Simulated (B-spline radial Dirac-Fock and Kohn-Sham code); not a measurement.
**Auger decay of the 4s hole in Bh⁶⁺**

System: bohrium as Bh⁶⁺, configuration 1s2 2s2 2p6 3s2 3p6 3d10 4s2 4p6 4d10 4f14 5s2 5p6 5d10 5f14 6s2 6p6 6d1 (predicted ground configuration).

Model: one-electron (LDA, Dirac) transition rates at Dirac-Fock energies. Program: a radial finite-basis atomic code. Kinetic energies are configuration averages from the vacuum level; the two-hole energies are estimated from single-hole states.

```csv
transition,kinetic energy (eV),width (meV),share (%)
N1-N3O1,45.68,712,4.9
N1-N2O6,86.45,1630,11.3
N1-N2O7,90.70,1760,12.2
N1-N3O2,146.2,932,6.4
N1-N3O3,301.8,548,3.8
N1-N3O4,450.0,411,2.8
N1-N3O5,473.3,508,3.5
N1-N5O1,496.4,485,3.4
N1-N6O1,965.0,428,3.0
N1-N7O1,991.8,548,3.8
```

Coster-Kronig rates are the weakest part of this model and often come out 1.5 to 2.5 times too large. The listed channels hold 55 % of the non-radiative rate. Summed by principal shells, of 14.5 eV in all: NNO 75.3 %, NNP 11.3 %, NNN 8.0 %, NOO 4.5 %, NOP 0.8 %.

Values without a named source are computed, but for edge energies of neutral atoms, which are taken from tables.
